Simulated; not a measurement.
Input (PBE0/def2-TZVPD):

Input:
```yaml
crystal:
  periodic: [false, false, false]
  atoms:
    - {symbol: V, position_ang: [0.00000000, 0.00000000, 0.00000000]}
basis:
  gaussian:
    orbitals: def2-TZVPD
hamiltonian:
  xc: {name: PBE0}
total_charge: -1
magnetization: {spin_polarized: true, initial_magnetization: 4}
scf: {lower_state_search: full}
```

Output:

```
Functional definition: PBE0
integrals: 0.01 GiB planned
291 factors; integrals over basis functions are off by at most 1.1e-4 eV
mean field: 0.13 GiB planned
mean field evaluation 1: about -25637.6438 eV, gradient 6.2e1 eV
mean field evaluation 2: about -25637.9839 eV, gradient 6.2e1 eV
mean field evaluation 4: about -25613.3143 eV, gradient 1.3e2 eV
mean field evaluation 8: about -25666.8839 eV, gradient 1.7e1 eV
mean field evaluation 16: about -25679.4940 eV, gradient 4.2e-1 eV
mean field evaluation 32: about -25679.6045 eV, gradient 2.1e-5 eV
mean field evaluation 64: about -25677.1420 eV, gradient 3.1e0 eV
mean field evaluation 96: about -25678.3699 eV, gradient 2.1e-2 eV
mean field evaluation 128: about -25679.6393 eV, gradient 8.3e-1 eV
mean field evaluation 160: about -25678.6668 eV, gradient 1.0e-4 eV
mean field evaluation 192: about -25679.1528 eV, gradient 3.4e0 eV
mean field evaluation 224: about -25679.6326 eV, gradient 3.3e-1 eV
mean field evaluation 256: about -25679.1405 eV, gradient 3.4e0 eV
mean field evaluation 288: about -25679.5901 eV, gradient 1.1e-1 eV
mean field evaluation 320: about -25678.1975 eV, gradient 1.9e1 eV
mean field evaluation 352: about -25577.7308 eV, gradient 1.8e2 eV
mean field -25679.60450005 eV, -943.7080591159 hartree, gradient 3.0e-6 eV, S^2 6.020462; 18 other end points of the search recorded, 0 dependent functions left out
reference -25679.60451532 eV, -943.7080596768 hartree; 14, 10 occupied and 34, 38 virtual orbitals, 291 factors
Total energy: -25679.60451532 eV, -943.7080596768 hartree
```
